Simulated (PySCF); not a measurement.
**Am(82+) (americium, charge +82) across methods**

[Ne] 3s2 3p1, 2P determinant. All numbers are calculated (PySCF 2.14, scalar relativity by spin-free X2C-1e, in an uncontracted even-tempered set (16 s from 30 bohr⁻², ratio 2.5; 13 p from 38 bohr⁻², ratio 2.5; 4 d from 140 bohr⁻², ratio 2.7; 4 f from 220 bohr⁻², ratio 2.7)).

```tsv
method	E (hartree)	mean ε 3s α (eV)	mean ε 3s β (eV)	mean ε 3p α (eV)	Σ⟨r²⟩ (bohr²)	⟨S²⟩
M06-2X	-20925.25	-12828.7	-12798.1	-11684.2	0.08526	0.750
PBE	-20924.65	-12789.9	-12770.7	-11641.4	0.08523	0.750
LDA	-20907.15	-12783.6	-12765.5	-11636.4	0.08528	0.750
r2SCAN0	-20922.82	-12815.0	-12787.6	-11665.7	0.08527	0.750
PBE0	-20923.67	-12811.6	-12787.5	-11661.7	0.08524	0.750
UHF	-20920.25136	-12875.6	-12836.0	-11721.3	0.08527	0.750
```

Estimate the same row for r2SCAN.

E (hartree) = -20923.48; mean ε 3s α (eV) = -12794.4; mean ε 3s β (eV) = -12770.9; mean ε 3p α (eV) = -11646.8; Σ⟨r²⟩ (bohr²) = 0.08526; ⟨S²⟩ = 0.750.

Spin-orbit coupling, absent here, splits the open shell strongly.
